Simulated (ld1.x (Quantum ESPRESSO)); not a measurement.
**Building the PAW potential for manganese (Mn) (PBE, scalar-relativistic).**

Input for ld1.x (Quantum ESPRESSO) 7.5:

```
&input
   title='Mn', zed=25., rel=1, dft='PBE', iswitch=3,
   config='[Ar] 3d5 4s2 4p0 4f-2',
   nld=4, rlderiv=3.95, eminld=-2.0, emaxld=5.0, deld=0.02
 /
 &inputp
   pseudotype=3, lpaw=.true., tm=.true., lloc=-1, rcloc=1.40,
   nlcc=.true., new_core_ps=.true., rcore=0.85,
   which_augfun='BESSEL', rmatch_augfun=0.60,
   file_pseudopw='Mn.UPF', file_wfcaegen='ae.wfc', file_wfcncgen='nc.wfc', file_beta='beta', file_chi='chi', file_wfcusgen='us.wfc'
 /
8
4S  1  0   2.00   0.00  0.75  0.95  0.0
4S  1  0   0.00   0.45  0.75  0.95  0.0
4P  2  1   0.00   0.00  2.55  3.15  0.0
4P  2  1   0.00   1.35  2.55  3.15  0.0
3D  3  2   5.00   0.00  1.00  1.40  0.0
3D  3  2   0.00   0.50  1.00  1.40  0.0
4F  4  3  -2.00   0.40  2.85  3.65  0.0
4F  4  3  -2.00   2.65  2.85  3.65  0.0
 &test
   configts(1)='3d5 4s2 4p0'
 /
```

Command:

```bash
ld1.x < Mn.in > Mn.out
```

Output (shortened: banner, matrices, multipoles, cross overlaps and the repeated all-electron block are left out):

```
[... start of the log left out ...]

     ------------------- End of pseudopotential generation -------------------

     Computing logarithmic derivative in   3.95466

       Warning: n=1, l=0 expected 0 nodes, found 1
       Setting wfc to zero for this iteration
       (This warning will only be printed once per wavefunction)

       Zero norm: self consistency problem; state:  2 (l=  0, j=0.0)
       Zero norm: self consistency problem; state:  2 (l=  0, j=0.0)
       Zero norm: self consistency problem; state:  2 (l=  0, j=0.0)

       Warning: n=3, l=2 expected 0 nodes, found 1
       Setting wfc to zero for this iteration
       (This warning will only be printed once per wavefunction)

       Zero norm: self consistency problem; state:  1 (l=  2, j=0.0)
       Zero norm: self consistency problem; state:  2 (l=  0, j=0.0)
       Zero norm: self consistency problem; state:  1 (l=  2, j=0.0)
       Zero norm: self consistency problem; state:  2 (l=  0, j=0.0)
       Zero norm: self consistency problem; state:  1 (l=  2, j=0.0)
       Zero norm: self consistency problem; state:  2 (l=  0, j=0.0)
       Zero norm: self consistency problem; state:  1 (l=  2, j=0.0)
       Zero norm: self consistency problem; state:  2 (l=  0, j=0.0)
       Zero norm: self consistency problem; state:  1 (l=  2, j=0.0)
       Zero norm: self consistency problem; state:  2 (l=  0, j=0.0)
       Zero norm: self consistency problem; state:  1 (l=  2, j=0.0)
       Zero norm: self consistency problem; state:  2 (l=  0, j=0.0)

 %%%%%%%%%%%%%%%%%%%%%%%%%%%%%%%%%%%%%%%%%%%%%%%%%%%%%%%%%%%%%%%%%%%%%%%%%%%%%%
     Error in routine run_pseudo (1):
     Errors in PS-KS equation
 %%%%%%%%%%%%%%%%%%%%%%%%%%%%%%%%%%%%%%%%%%%%%%%%%%%%%%%%%%%%%%%%%%%%%%%%%%%%%%

     stopping ...
```

The run stopped because the pseudo-atom solver did not find the valence states with the expected number of nodes, which is the usual sign of a ghost state.

The run took about 0.57 s on one core of a shared server CPU.
